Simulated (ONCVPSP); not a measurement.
# Transferability test, ONCV potential for thulium (Tm)

ONCVPSP 4.0.1 input, shortened (lines: element, Z, core and valence counts, functional; n l f; lmax; l rc ep ncon nbas qcut; lloc lpopt rc5 dvloc0; l nproj debl; icmod fcfact rcfact), LDA (Perdew-Wang 92), scalar-relativistic:

```
  Tm 69.00   10    4  -001012      upf
    1    0    2.00
    2    0    2.00
    2    1    6.00
    3    0    2.00
    3    1    6.00
    3    2   10.00
    4    0    2.00
    4    1    6.00
    4    2   10.00
    4    3   12.00
    5    0    2.00
    5    1    6.00
    5    2    1.00
    6    0    1.00
    2
    0    2.05    0.00    4    7    6.70
    1    2.05    0.00    5    9    6.90
    2    3.25    0.00    5    9    3.80
    1    5    2.05    0.00
    0    2    2.80
    1    0    0.50
    2    2    1.40
    1    0.40    0.00
```

Energies are relative to the spin-unpolarised reference configuration 5s2 5p6 5d1 6s1; without spin polarisation the order of configurations can differ from experiment. Not all tests gave a result: 1 of 4 tests not solved or not reliable. Left out of the table: 5s2 5p6 5d0 6s2 6p1 (all-electron energy unsafe for a near-neutral lanthanide with less than one 5d electron, printed error +90 meV).

```tsv
valence configuration	charge	ΔE all-electron (eV)	error AE − PS (meV)
5s2 5p6 5d1 6s2	0	-7.357	-1.3
5s2 5p6 5d1 6s0	+2	13.216	-16
5s2 5p6 5d0 6s0	+3	33.421	-58
```

Levels in the configuration 5s2 5p6 5d1 6s0:

```
level  all-electron (eV)  pseudo (eV)
   5s            -72.404      -72.564
   5p            -45.051      -45.161
   5d            -15.385      -15.422
```

Run time: the ONCVPSP run behind this took 4.2 s of wall time on one thread (processor not recorded).
